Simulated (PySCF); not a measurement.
Calculated properties of Cu(CO)(CN) (`N#[C][Cu]<-[C-]#[O+]`)

Species: Cu(CO)(CN), C2CuNO (singlet state).
Structure used (PBE0-D3(BJ)/def2-SVP), in Å, numbered top down from 1:
```xyz
5
C2CuNO angstrom
Cu    -0.0018    0.0161    0.0194
C      0.0047    0.0183    1.8608
O      0.0099    0.0091    2.9875
C     -0.0058   -0.0123   -1.8519
N     -0.0070   -0.0312   -3.0159
```

**PBE0-D3(BJ)/def2-SVP geometry optimisation, gas phase (PySCF)**

```
Point group                    : C∞v
Rotational constant B (linear) : 1.434 GHz
```

From wB97X-D/def2-SVPD ground state and vertical TDDFT (core frozen in the response) (PySCF):

```
Dipole moment                                                     : 7.73 D
HOMO energy                                                       : -10.46 eV
LUMO energy                                                       : -1.37 eV
HOMO–LUMO gap                                                     : 9.09 eV
Lowest singlet excitation                                         : 4.36 eV (284 nm, f = 0.056 summed over 2 states within 0.01 eV)
Strongest line among the 15 lowest singlet transitions            : S10 at 5.81 eV (213 nm, f = 0.298)
Lowest triplet excitation (Tamm–Dancoff)                          : 4.10 eV
Static isotropic polarisability                                   : 49.5 au
Electronic spatial extent ⟨r²⟩ about the centre of nuclear charge : 718 bohr²
```

From B3LYP/pcSseg-1 (pcSseg-2 on Cu) ground state and GIAO shieldings, non-relativistic (PySCF):

```
13C chemical shifts (computed TMS as zero) by class : 174.2 (C2), 133.6 (C4) ppm
```

PBE/pcJ-1 Cu:pcSseg-1 indirect spin-spin coupling, non-relativistic, gas phase (PySCF):

```
Largest of the computed one-bond spin–spin couplings (means over like bonds) : 17O–13C +22.3 (O3–C2), 15N–13C -5.2 (N5–C4) Hz
```

Monoisotopic mass from the formula: 116.9276 u.

The principal polarisabilities are 35.4, 35.4 and 77.5 au; their mean is the isotropic value. In atomic units the dipole is 3.04 e·bohr (1 au = 2.5417 D). No computed singlet falls in the visible range (750 to 380 nm, 1.65 to 3.26 eV); S1 lies 1.10 eV above its blue end. The polarisability is 7.33 Å³ as a volume (1 au = 0.148185 Å³), or 0.88 au for each of the 56 electrons. Point group C∞v permits a dipole; with 7.73 D the species has a pure rotational spectrum. In wavenumbers S1 is 35200 cm⁻¹ (1 eV = 8065.54 cm⁻¹). For a rigid linear rotor the levels are B·J(J + 1), so J = 1 lies 2B = 2.87 GHz above J = 0. S1 lies 4.73 eV below the HOMO–LUMO gap.

Wall time of the runs with 5 atoms in the input: B3LYP/pcSseg-1 Cu:pcSseg-2 NMR shielding, 9.6 s; TDDFT wB97X-D/def2-SVPD, 14 s; PBE0-D3(BJ)/def2-SVP geometry optimisation, 16 s; PBE/pcJ-1 Cu:pcSseg-1 indirect spin-spin coupling, 18 s. They ran on one thread (processor not recorded). Each time covers all that its run computed.
